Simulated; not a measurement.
All-electron atom: Se III in [Ar] 3d10 4s2 4p2. All-electron calculation, scalar-relativistic Kohn-Sham, TASK exchange with Perdew-Wang LDA correlation, spin-polarised, spherical densities, finite nucleus; open shells are filled with parallel spins first; meta-GGA in the generalised Kohn-Sham scheme; Fermi nuclear charge, rms radius 4.14 fm. Program: a radial shooting solver on a logarithmic mesh with Libxc functionals.

Radial electron density D(r) = 4 pi r^2 rho(r):

r (bohr)  D(r) (e/bohr)   spin D(r)
0.002205          1.701  -0.0000700
0.002871          2.711   -0.000110
0.003769          4.320   -0.000170
0.004907          6.668   -0.000251
0.00639           10.05   -0.000348
0.008388          14.87   -0.000429
0.01092           20.89   -0.000388
0.01422           27.88   0.0000295
0.01867           35.06     0.00146
0.02431           40.30     0.00501
0.03165           42.02      0.0127
0.04154           39.58      0.0278
0.0541            35.51      0.0515
0.07044           34.65      0.0809
0.09246           40.37       0.102
0.1204            48.11      0.0888
0.1568            48.31      0.0315
0.2058            37.46     -0.0235
0.2679            27.26      0.0205
0.3489            28.13       0.159
0.4579            32.99       0.205
0.5963            28.36      0.0507
0.7765            16.53     -0.0197
1.019             7.291       0.366
1.327             4.062        1.03
1.728             2.939        1.30
2.268             1.598       0.905
2.953            0.5122       0.340
3.846           0.08095      0.0607
5.048          0.005212     0.00439
6.573         0.0001348    0.000124

D(r) has 3 maxima, at r = 0.0309, 0.139, 0.469 bohr, and minima at 0.0645, 0.297 bohr, inside which lie 2.07, 10.99 electrons.

Cost: the run behind this took 0.19 s (wall time) on one thread of Arm Neoverse V2. The host was shared with other jobs, which can slow a run.
